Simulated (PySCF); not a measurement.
C6H8O.
Atom-mapped SMILES: `[CH2:1]=[CH:2][C@@H:3]1[CH:4]=[CH:5][O:6][CH2:7]1`

NICS = −σ at a ghost point: NICS(0) at the centroid of the ring atoms, NICS(1) 1 Å to either side along the normal of their mean plane, zz for the tensor component along that normal. Level: GIAO PBE0/pcSseg-1 (PySCF, non-relativistic, gas phase) on the GFN2-xTB geometry, one conformer.

Ring bond lengths (Å), with Mayer bond orders in brackets: C3–C4 1.511 (1.01), C4–C5 1.324 (1.78), C5–O6 1.358 (1.03), O6–C7 1.428 (0.89), C7–C3 1.549 (1.00).

**Question.** Give the NICS values of each ring in ppm.

**Answer.** 
| ring | type | NICS(0) | NICS(1), two faces | NICS(1)zz, two faces | rms pucker (Å) | centre to ring atoms, mean (Å) |
| --- | --- | --- | --- | --- | --- | --- |
| C3–C4–C5–O6–C7 | 5-membered ring with O; formal bonds 1 double, 4 single | -4.1 | -2.2 / -1.9 | -3.6 / -2.6 | 0.01 | 1.22 |

**Question.** What do they say, and how far can they be read as aromaticity?

**Answer.** 
- C3–C4–C5–O6–C7: mean NICS(1)zz -3.1 ppm, shielded. C3, C7 have four or more neighbours, and the NICS criterion for π rings isn't applied.

**Question.** At the second NICS(1) probe listed for ring C3–C4–C5–O6–C7, 1 Å off the ring, what do the in-plane components average?

**Answer.** The isotropic value is a third of the trace: (3 × -1.9 − (-2.6))/2 = -1.5 ppm.

**Question.** What are the shieldings of the ring atoms and their hydrogens in the same run (means over atoms taken as equivalent)?

**Answer.** 
```
  atoms                    environment  σ isotropic (ppm)
     C3                 allylic carbon              132.8
     C4               alkene CH carbon               79.9
     C5  vinylic carbon bearing oxygen               31.9
     O6            cyclic ether oxygen              202.0
     C7     sp3 carbon bound to oxygen              109.8
H on C3               methine hydrogen              27.97
H on C4               vinylic hydrogen              26.91
H on C5               vinylic hydrogen              25.40
H on C7             methylene hydrogen              27.52
H on C7             methylene hydrogen              27.05
```

The values belong to the conformer `[CH2:1]=[CH:2][C@@H:3]1[CH:4]=[CH:5][O:6][CH2:7]1`: C1–C2–C3–C4 -121°.

Time and hardware: the PBE0/pcSseg-1 NMR shielding run behind this (15 atoms in its input) took 17 s of wall time on one thread of Arm Neoverse V1, with a peak memory of 0.73 GiB. The machine was shared, so the time is rough.
